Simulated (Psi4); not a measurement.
hafnium atom (Hf), triplet (typed; the unrestricted solution is spin-contaminated) (core potentials on Hf). Base run: HF/def2-SV(P) in Psi4.

Input for Psi4:
```
memory 2 GB

molecule mol {
0 3
  Hf    0.000000    0.000000    0.000000
}

set basis def2-sv(p)
set reference uhf

energy('scf')
print_variables()
```

The base run was repeated with changes; each row names its change, and settings that it needs were set with it.

```
change                                                            ΔE vs base (kcal/mol)   <S^2>  SCF cycles        outcome
----------------------------------------------------------------  ---------------------  ------  ----------  -------------
base                                                                              0.000   2.277          19      converged
charge = -1; multiplicity = 2                                                     51.73   0.772          29      converged
charge = 1; multiplicity = 4                                                      166.4   3.752           9      converged
reference = restricted open-shell                                                -11.03       -          12      converged
charge = 0; multiplicity = 1                                                      24.14   0.000          11      converged
charge = 2; multiplicity = 3                                                      423.2   2.001           6      converged
charge = 0; multiplicity = 7; reference = restricted open-shell                   656.8       -           9      converged
charge = 1; multiplicity = 2; reference = restricted open-shell                   127.8       -          16      converged
charge = -1; multiplicity = 2; reference = restricted open-shell                      -       -           -  not converged
charge = 0; multiplicity = 7                                                      655.4  12.002          10      converged
charge = 2; multiplicity = 3; reference = restricted open-shell                   430.5       -          12      converged
charge = 0; multiplicity = 5                                                      10.18   6.003          11      converged
charge = 1; multiplicity = 2                                                      199.8   0.765          23      converged
```

Open shells are given as the SCF converged; they aren't shown to be the lowest states, and a large step between rows can be another state.

All states are at the same geometry, so the differences are vertical. Another spin state of an ion may lie lower. Anions depend strongly on diffuse functions, and one that lies above the neutral species isn't bound at this level. A row whose <S^2> is well above S(S+1) is a mixture of spin states.
